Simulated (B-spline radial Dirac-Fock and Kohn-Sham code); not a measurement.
## Subshell cross sections of Cm⁶⁺, photon energy 1020 eV

System: the Cm⁶⁺ ion, 1s2 2s2 2p6 3s2 3p6 3d10 4s2 4p6 4d10 4f14 5s2 5p6 5d10 5f4 6s2 6p6.

Method: the independent-particle Dirac-Slater model, thresholds from Dirac-Fock. Computed with a radial atomic solver. The asymmetry parameter β is from the dipole term alone. Kinetic energies are from the vacuum level. Open shells are spread statistically over j, without multiplet splitting.

The last column is dσ/dΩ = σ/(4π) · [1 + β P₂(cos θ)] at θ = 0° from the polarisation vector of linearly polarised light.

```csv
subshell,electrons,binding (eV),kinetic (eV),σ (kb),β,dσ/dΩ (kb/sr)
4d3/2,4,1018.8,1.16,213,0.45,24.7
4d5/2,6,965.3,54.72,353,-0.23,21.5
4f5/2,6,582.7,437.3,897,0.56,111
4f7/2,8,568.7,451.3,?,?,?
5s,2,482.5,537.5,18.4,1.33,3.42
5p1/2,2,406.9,613.1,13.6,0.70,1.84
5p3/2,4,333.6,686.4,62.5,0.90,9.44
5d3/2,4,219.0,801.0,62.9,0.62,8.13
5d5/2,6,207.8,812.2,97.8,1.01,15.6
5f5/2,1.71,88.10,931.9,26.3,0.92,4.01
5f7/2,2.29,86.49,933.5,33.9,0.95,5.26
6s,2,137.6,882.4,5.04,1.45,0.981
6p1/2,2,110.6,909.4,3.50,0.99,0.556
6p3/2,4,94.96,925.0,13.8,1.06,2.26
```

**Question.** What are σ and β for 4f7/2?

**Answer.** σ = 1170 kb, the largest of all subshells and 39 % of the total, and β = 0.60, which gives dσ/dΩ = 149 kb/sr.

Run: 11 s of CPU time on 1 thread of Neoverse-N1 (shared host), peak memory 0.43 GiB.
